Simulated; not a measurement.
One start relaxed at several levels (unnamed code in def2-TZVP; the program runs unrestricted): [H9Si4]+, multiplicity 3.

```xyz
13

Si    -0.1640     2.2661     0.2243
Si     0.0089     0.0610    -0.5454
Si    -1.9920    -1.1089     0.0748
Si     2.1553    -0.8315    -0.0163
H     -0.4116     3.6033    -0.3415
H     -0.0796     2.6592     1.6885
H     -0.0789     0.3609    -1.9753
H     -2.4678    -1.8752    -1.0865
H     -2.9885    -0.1800     0.5204
H     -1.5851    -2.0089     1.2313
H      1.9323    -2.1348     0.5285
H      2.9060    -0.9048    -1.2556
H      2.7650     0.0938     0.9528
```
Charge +1, spin multiplicity 3.

Bonds are judged by distance (1.2 times the sum of covalent radii, 1.32 for bridging hydrogen, 1.5 where pieces are held stiffly; atoms across a flat four-ring of two O, N, S or halogen bridges, and doubly bridged s-block atoms, are not joined).

The multiplicity alone is fixed; the levels may sit in different spatial states.

```csv
level,first stationary point,lowering from it (kcal/mol),final structure,point group,Si–Si bonds (Å),Si–H bonds (Å),lowest mode (cm⁻¹),"rough cost (core-s, shared machine)"
PBE,minimum,0.0,same bonds,C1,2.339 to 2.465,1.485 to 1.501,49,900
r2SCAN,minimum,0.0,same bonds,C1,2.329 to 2.456,1.475 to 1.489,49,2000
B3LYP (VWN5),very flat minimum (lowest mode 18 cm⁻¹; its symmetry is not resolved),0.0,same bonds,C1,2.349 to 2.486,1.472 to 1.483,18,2000
PBE0,minimum,0.0,same bonds,C1,2.332 to 2.460,1.476 to 1.489,53,1000
```

At the end point <S²> = 2.01.
PBE: At this level the state lies 52.5 kcal/mol above the end found at multiplicity 1.
r2SCAN: At this level the state lies 50.9 kcal/mol above the end found at multiplicity 1. That singlet rearranged as it relaxed, closing a three-membered Si ring with one edge bridged by hydrogen, so the gap is between different isomers.
B3LYP (VWN5): At this level the state lies 51.8 kcal/mol above the end found at multiplicity 1.
PBE0: At this level the state lies 53.8 kcal/mol above the end found at multiplicity 1.
At each level the singlet was relaxed separately and need not keep the triplet's bonds.
